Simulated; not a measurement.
Cost and result for the atomization energy of CH5FInN, SMILES `N[CH](F)[InH2]` (9 atoms, 8 bonds).

```xyz
9

N     0.389   -0.827    1.133
C    -0.267    0.277    0.576
F     0.410    1.517    0.844
In   -0.361    0.179   -1.608
H     0.454   -0.803    2.144
H     1.298   -1.012    0.734
H    -1.242    0.396    1.051
H    -1.754    0.674   -2.490
H     1.072   -0.400   -2.384
```

Charge 0, multiplicity 1. Correlated methods include outer-core shells of In, which these sets cover unevenly. In takes the def2 core potential. Geometry: relaxed with PBE0-D4/def2-TZVP. It is one conformer, not always the lowest. Program: an electronic-structure code. All runs use 4 threads of an Arm Neoverse V1 on a shared host. Times are those of one run each, without the atoms' runs, and a repeat can differ threefold. Electronic energies, without spin–orbit coupling; frozen cores. CCSD(T)/CBS adds CCSD(T) − MP2 in def2-TZVPP to the MP2 limit, and its time is that of the two runs behind it. T1 = 0.014. With those shells the extrapolation isn't a true limit. HSE06 is the plane-wave form, built on full-range PBE exchange.

CCSD(T)/CBS is a level of theory with its own doubt, some kJ/mol a heavy atom from the limit and from the frozen cores, so smaller differences don't rank the functionals.

```csv
level,functions,wall time,atomization (kJ/mol),difference from CCSD(T)/CBS,per bond
LDA (SPW92)/def2-TZVPP,213,1.1 s,3200.0,471.3,58.9
revPBE-D4/def2-TZVPP,213,1.7 s,2707.4,-21.3,-2.7
PBE-D4/def2-TZVPP (with forces),213,2.1 s,2791.4,62.7,7.8
HSE06-D4/def2-TZVPP,213,2.4 s,2721.3,-7.4,-0.9
CAM-B3LYP-D4/def2-TZVPP,213,2.7 s,2749.0,20.3,2.5
r2SCANh-D4/def2-TZVPP,213,4.1 s,2697.4,-31.3,-3.9
CCSD(T)/def2-SVP,93,4.5 s,2537.9,-190.8,-23.8
ωB97X-V/def2-TZVPP,213,6.5 s,2750.6,21.9,2.7
B97M-V/def2-TZVPP,213,7.5 s,2731.9,3.2,0.4
ωB97M-V/def2-TZVPP (with forces),213,9 s,2743.0,14.3,1.8
MP2/def2-QZVPP,403,14 s,2717.9,-10.8,-1.4
CCSD(T)/def2-TZVPP,213,2 min,2648.5,-80.2,-10.0
CCSD(T)/CBS(def2),–,2.2 min,2728.7,0.0,0.0
```

The D4 term adds +23.9 kJ/mol with B3LYP and +12.4 kJ/mol with PBE0; it sums over pairs of atoms, weighted by their polarisabilities, and B3LYP, whose exchange is more repulsive, gets the larger term. At CCSD(T), def2-SVP lies −190.8 kJ/mol from the extrapolated value and def2-TZVPP −80.3 kJ/mol: correlation converges slowly with the basis, and small sets miss more of it in the bonded molecule than in its fragments. From PBE to PBE0 (25 % exact exchange), in def2-TZVPP and without D4, the atomization energy moves by −69.5 kJ/mol: exact exchange takes away binding that semilocal exchange gives to molecules.

B3LYP here is the variant with VWN-RPA as its local correlation; programs differ in this.

Spin–orbit coupling would lower the free In atoms strongly, and the atomization energy with them, by more than many differences here.
